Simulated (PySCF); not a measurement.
Isomers of C5H7ClN2Si, mass 158.007 u with the commonest isotopes. Method: CAM-B3LYP/def2-SVPD in PySCF (dipole) on a GFN2-xTB geometry, gas phase. One conformer each, none proved a minimum here; rigid rotors.

Question: Order these by rotational constant A, largest first.
A. `[SiH3:1][NH:2][c:3]1[cH:4][cH:5][c:6]([Cl:7])[n:8][cH:9]1` with Si1–N2–C3–C4 2°
B. `[CH2:1]=[N:2][Si:3]([Cl:4])([C:5]#[C:6][CH3:7])[N:8]=[CH2:9]` with C1–N2–Si3–Cl4 -127°, N2–Si3–N8–C9 110°
C. `[CH2:1]=[CH:2][c:3]1[c:4]([Cl:5])[n:6][cH:7][n:8]1[SiH3:9]` with C1–C2–C3–C4 -3°

Answer: A (4642 MHz), C (2037 MHz), B (1276 MHz).

Question: Order these by radius of gyration √(Σ m r²/M), smallest first.
A. `[SiH3:1][NH:2][c:3]1[cH:4][cH:5][c:6]([Cl:7])[n:8][cH:9]1` with Si1–N2–C3–C4 2°
B. `[CH2:1]=[N:2][Si:3]([Cl:4])([C:5]#[C:6][CH3:7])[N:8]=[CH2:9]` with C1–N2–Si3–Cl4 -127°, N2–Si3–N8–C9 110°
C. `[CH2:1]=[CH:2][c:3]1[c:4]([Cl:5])[n:6][cH:7][n:8]1[SiH3:9]` with C1–C2–C3–C4 -3°

Answer: C (2.280 Å), B (2.381 Å), A (2.647 Å).

Question: Order these by dipole moment, largest first.
A. `[CH2:1]=[CH:2][c:3]1[c:4]([Cl:5])[n:6][cH:7][n:8]1[SiH3:9]` with C1–C2–C3–C4 -3°
B. `[SiH3:1][NH:2][c:3]1[cH:4][cH:5][c:6]([Cl:7])[n:8][cH:9]1` with Si1–N2–C3–C4 2°
C. `[CH2:1]=[N:2][Si:3]([Cl:4])([C:5]#[C:6][CH3:7])[N:8]=[CH2:9]` with C1–N2–Si3–Cl4 -127°, N2–Si3–N8–C9 110°

Answer: A (4.70 D), B (4.57 D), C (2.45 D).

```tsv
SMILES	point group	Ia (u·Å²)	Ib (u·Å²)	Ic (u·Å²)	κ	μa (D)	μb (D)	μc (D)
C=Cc1c(Cl)ncn1[SiH3]	near Cs	248.07	576.25	818.24	-0.63	4.29	1.92	0.00
C=N[Si](Cl)(C#CC)N=C	C1	395.98	674.23	720.72	-0.83	2.26	0.32	0.89
[SiH3]Nc1ccc(Cl)nc1	near Cs	108.86	1001.54	1104.53	-0.98	4.51	0.74	0.02
```

Timing: 3 timed runs behind this (TDDFT CAM-B3LYP/def2-SVPD; inputs of 16 atoms) took 2.2 to 2.4 min of wall time each, on one thread of Arm Neoverse N1 or Intel Xeon at 2.5 GHz. The hosts were shared with other jobs, which can slow a run.
